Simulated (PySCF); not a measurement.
Compound: C5H3ClF4.
Atom-mapped SMILES: `[F:1][C:2]([F:3])=[C:4]([F:5])/[CH:6]=[C:7](/[F:8])[CH2:9][Cl:10]` (hydrogens: H11 on C6; H12, H13 on C9)

Method: PBE0-D3(BJ)/def2-SVP geometry optimisation, gas phase (PySCF 2.14.0).

(1) Give the optimised bond lengths and angles.

Results:

(1) 
```tsv
bond	length (Å)
F1–C2	1.308
C2–F3	1.303
C2=C4	1.343
C4–F5	1.338
C4–C6	1.441
C6=C7	1.343
C7–F8	1.334
C7–C9	1.481
C9–Cl10	1.796
C6–H11	1.092
C9–H12, C9–H13	1.096
```

Bonds in one row agree within 0.01 Å and their mean is given. A selection of angles:
```tsv
angle	degrees
F1–C2–F3	112.7
F1–C2–C4	123.2
F3–C2–C4	124.1
C2–C4–F5	116.7
C2–C4–C6	123.7
F5–C4–C6	119.6
C4–C6–C7	128.0
C6–C7–F8	118.0
C6–C7–C9	129.5
F8–C7–C9	112.5
C7–C9–Cl10	111.0
```

Torsions: F1–C2–C4–F5 180° (antiperiplanar); C2–C4–C6–C7 -179° (antiperiplanar); C4–C6–C7–F8 -179° (antiperiplanar); C6–C7–C9–Cl10 -110° (anticlinal). The mirror-image conformer, all signs reversed, is as good.

The C–F distances run from 1.303 Å (C2–F3, drawn single) to 1.338 Å (C4–F5, drawn single), a spread of 0.035 Å. Of the pairs four or more bonds apart, F5···H12 is among the closest relative to their van der Waals radii: 2.18 Å, 82 % of the sum of Bondi's values. The 4 C–C bonds span 1.343 Å (C2=C4, drawn double) to 1.481 Å (C7–C9, drawn single), a spread of 0.138 Å.

Point group: C1 (no symmetry element, even within 0.4 Å). Whether it is a minimum is left open (no frequencies). The numbers are those of one conformer.

The PBE0-D3(BJ)/def2-SVP geometry optimisation behind this (13 atoms in its input) needed 3.7 min of wall time on one thread (processor not recorded).
